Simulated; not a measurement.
Method: PBE0-D3(BJ)/def2-SVP // PBE-D3(BJ)/def2-SVP. Gas-phase values, no solvent. One relaxed conformer stands for a flexible species; it need not be the lowest.  In the def2 sets, heavy atoms carry core potentials.

Reference species: football cage [(HSn)11(trifluoromethylSn)O14(OH)6]2+, six-coordinate site (charge +2, multiplicity 1).

| Property | Result |
|---|---|
| LUMO | -7.64 eV |
| HOMO–LUMO gap | 5.68 eV |
| vertical electron affinity (Delta-SCF) | 6.61 eV |

After one change: the LUMO rises by 0.30 eV; the HOMO–LUMO gap drops by 1.75 eV; the vertical electron affinity (Delta-SCF) falls by 0.27 eV.

**Question.** Which change was made? The new species is one of these.
A. football cage [(HSn)11(vinylSn)O14(OH)6]2+, six-coordinate site
B. football cage [(HSn)11(isopropylSn)O14(OH)6]2+, six-coordinate site
C. football cage [(HSn)11(benzylSn)O14(OH)6]2+, six-coordinate site
D. football cage [(HSn)11(methylSn)O14(OH)6]2+, six-coordinate site

**Answer.** C, football cage [(HSn)11(benzylSn)O14(OH)6]2+, six-coordinate site
